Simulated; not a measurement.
Species: neutral polonium. Configuration: [Hg] 6p4. All-electron calculation, scalar-relativistic Kohn-Sham, r2SCAN, spin-unpolarised, spherical densities, finite nucleus; meta-GGA in the generalised Kohn-Sham scheme; Fermi nuclear charge, rms radius 5.5628 fm. Program: a radial shooting solver on a logarithmic mesh with Libxc functionals.

Unscreened Slater integrals over Kohn-Sham orbitals (hartree).

integral,value
"F0(6p,6p)",0.32297
"F2(6p,6p)",0.17177
"F0(6p,6s)",0.36487
"G1(6p,6s)",0.21763
"F0(6p,5d)",0.40540
"F2(6p,5d)",0.11875
"G1(6p,5d)",0.041973
"G3(6p,5d)",0.036024
"F0(6p,5p)",0.41456
"F2(6p,5p)",0.091103
"G0(6p,5p)",0.014708
"G2(6p,5p)",0.019866
"F0(6s,6s)",0.43463
"F0(6s,5d)",0.51960
"G2(6s,5d)",0.099897
"F0(6s,5p)",0.53893
"G1(6s,5p)",0.040548
"F0(5d,5d)",0.76896
"F2(5d,5d)",0.40337
"F4(5d,5d)",0.27053
"F0(5d,5p)",0.85213
"F2(5d,5p)",0.43499
"G1(5d,5p)",0.53385
"G3(5d,5p)",0.33341
"F0(5p,5p)",0.97460
"F2(5p,5p)",0.52660

Derived for the open shells (J is the average intra-shell exchange parameter used in DFT+U). 6p: J = F2/5 = 0.03435 hartree.

Run time: the calculation behind this took 0.13 s (wall time) on one thread (processor not recorded).
